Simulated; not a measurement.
Input file:

```yaml
crystal:
  periodic: [false, false, false]
  atoms:
    - { symbol: Ga, position_ang: [0.0, 0.0, 0.0] }
    - { symbol: "N", position_ang: [0.0, 0.0, 2.28] }
    - { symbol: H, position_ang: [-0.877, -0.2713, 2.81] }
    - { symbol: H, position_ang: [0.877, 0.2713, 2.81] }
    - { symbol: Cl, position_ang: [1.9398, 0.0, -1.12] }
    - { symbol: H, position_ang: [-1.3596, 0.0, -0.785] }
    - { symbol: O, position_ang: [0.4396, -1.9341, 0.659] }
    - { symbol: H, position_ang: [-0.1933, -2.5903, 0.2244] }
    - { symbol: H, position_ang: [0.2823, -1.2421, 1.8185] }
basis:
  gaussian: { orbitals: def2-SVP }
hamiltonian:
  xc: b3lyp
relax:
  f_tol: 0.15
  max_steps: 25
  restrain:
    - { distance: [0, 6], at: 1.79, k: 30.0 }
    - { distance: [8, 1], at: 1.06, k: 30.0 }
    - { distance: [0, 1], at: 3.13, k: 30.0 }
    - { distance: [8, 6], at: 2.21, k: 30.0 }
```

Run as:

```bash
$ dft run input.yaml --threads 2 --pin off --max-ram 3072MiB --backend cpu --events-out ev --progress --plain --runs-dir out
```

Hardware: 2 threads of Arm Neoverse V1, on a shared host.

Problem. Roughly how long does this run take, and how much memory?

Solution. 34 s, with a peak of 0.24 GiB, for 10 ionic steps.
